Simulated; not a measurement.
Reactions of C2H7AlBF, SMILES `CB[CH](F)[AlH2]`.

Isolated molecules relaxed with PBE0-D4/def2-TZVP; ΔE leaves out vibrations. CCSD(T)/CBS is the MP2 limit (def2-TZVPP, def2-QZVPP) plus CCSD(T) − MP2 in def2-TZVPP, frozen cores. This one scheme is used for every species. Elements past krypton have def2 core potentials. For I, Te outer-core shells are correlated without core-valence functions, which leaves a few kJ/mol of doubt a bond. Each species was taken in one conformer, which may not be the lowest.

```tsv
reaction	HF/CBS(def2) (kcal/mol)	CCSD(T)/CBS(def2) (kcal/mol)
`CB[CH](F)[AlH2]` + `N[SiH2]S` → `N[SiH2][S][AlH2]` + `CBCF`	-42.2	-30.1
`CB[CH](F)[AlH2]` + `[CH2]1[NH][AlH]1` → `[AlH2][N]1[CH2][AlH]1` + `CBCF`	-38.6	-24.4
`CB[CH](F)[AlH2]` + `C[SiH2]BN` → `C[SiH2]B[NH][AlH2]` + `CBCF`	-29.2	-15.8
`CB[CH](F)[AlH2]` + H₂Te → `CB[TeH]` + `F[CH2][AlH2]`	-19.1	-10.9
`CB[CH](F)[AlH2]` + `CCS` → `CBSCC` + `F[CH2][AlH2]`	-25.4	-15.9
`CB[CH](F)[AlH2]` + `FCS` → `CBSCF` + `F[CH2][AlH2]`	-25.0	-15.1
`CB[CH](F)[AlH2]` + H₂ → `CBCF` + `[AlH3]`	-21.2	-2.1
`CB[CH](F)[AlH2]` + `N=CO` → `N=C[O][AlH2]` + `CBCF`	-43.2	-27.6
`CB[CH](F)[AlH2]` + `C=CI` → `C=C(I)BC` + `F[CH2][AlH2]`	-10.6	-0.5
`CB[CH](F)[AlH2]` + CH₄ → `C[CH](F)[AlH2]` + `BC`	5.7	19.2
```

Largest T1 diagnostic: 0.015, for `N=C[O][AlH2]`.

Wall-clock times of runs on species here (2 to 14 atoms): PBE0-D4/def2-TZVPP single point (24 runs), 0.05 to 5.5 s each; PBE0-D4/def2-TZVP vibrational analysis (19 runs), 0.15 s to 3.6 min each. They ran on 2 to 4 threads of various Arm Neoverse and Intel Xeon processors (where recorded). Some hosts were shared with other jobs. The program was a development build.
